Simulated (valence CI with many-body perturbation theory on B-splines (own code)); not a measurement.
The numbers below are computed, except where a source is named.
# Sensitivity of CI+MBPT for Es XCV

Method: configuration interaction combined with many-body perturbation theory (CI+MBPT): three valence electrons over a frozen Dirac-Fock core [He], a basis of 6 s, 6 p, 5 d, 3 f, 1 g functions for each j, with the one-electron correlation potential Σ1, the two-electron term Σ2, the three-electron term Σ3, Breit, model QED; selected CI, second order for the rest, scaled by the run's own slope (own B-spline code, finite nucleus).

No measured spectrum was set against this ion. As an estimate, large intervals hold to a few tenths of a per cent, small ones and those within an open d or f shell to about a per cent.

The reference run has the lowest level (2s^2 2p1/2) J=1/2 and an ionisation energy of 38092.5 eV. Its largest variational space holds 3123 state functions.

Levels are named by their leading jj configuration (3d3/2^4 stands for four electrons in 3d with j = 3/2), which in mixed levels can hold well under half, so a name can repeat and another be missing. Letters in brackets count levels of one name in rising energy.

Changed runs:
A. correlating orbitals by l 3 3 3 2 1 → 4 4 3 0 0
B. screening of Σ1 on → off
C. lowest core n in screening and Σ2 1 → 4
D. start configuration 2s2 2p1 → 2s2 3p1 (bad on purpose)

Excitation energies of the reference run in eV, and shifts in cm⁻¹:

```csv
Level,Reference,A,B
(2s 2p1/2^2) J=1/2,463,+63,-2.0
(2s^2 2p3/2) J=3/2,5901,-190,+1.1
(2s 2p1/2 2p3/2) J=3/2 [a],6227,-897,-0.9
(2s 2p1/2 2p3/2) J=5/2,6268,-30,-0.9
(2s 2p1/2 2p3/2) J=3/2 [b],6388,+1042,-0.9
(2s 2p1/2 2p3/2) J=1/2,6390,+353,-0.9
(2p1/2^2 2p3/2) J=3/2,6858,+325,-2.8
(2s 2p3/2^2) J=5/2,12148,-581,+0.3
(2s 2p3/2^2) J=1/2,12316,+639,+0.3
(2s 2p3/2^2) J=3/2,12317,+930,+0.3
(2p1/2 2p3/2^2) J=3/2,12679,-301,-1.7
(2p1/2 2p3/2^2) J=5/2,12696,+731,-1.7
Ionisation energy (eV),38092.5,-0.18,-0.0006
```

Run C: It gave no result: the setting left no core shell for the response of the core. The program said: "need at least one array to concatenate".

Run D: It gave no result: the start configuration must fill the lowest shells above the core. The program said: "3p is not the lowest shell of its kind above the core".

Time and hardware: 4 of the runs behind this (1 unconverged or failed) lasted 3.4 to 4.8 s of wall time each, on one thread of Arm Neoverse V1. The hosts were shared with other jobs, which can slow a run.
